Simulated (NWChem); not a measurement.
```
                 SMILES  formula  geometry optimised at
-  --------------------  -------  ---------------------
A            O[Te][SeH]  H2TeSeO    PBE-D3(BJ)/def2-SVP
B  [Au](<-[C-]#[O+])[F]    CAuFO          PBE0/def2-SVP
C               CC=C=CC     C5H8          PBE0/def2-SVP
D          [SH][Cd][SH]   CdH2S2          PBE0/def2-SVP
```

Question: Rank by lowest singlet excitation energy, lowest first, as NWChem gives it at PBE/def2-SVP, full TDDFT; def2 core potentials past Kr. Flexible species stand in one conformer each, which need not be the lowest.

Answer: A (3.16 eV), D (4.06 eV), B (4.36 eV), C (5.62 eV)
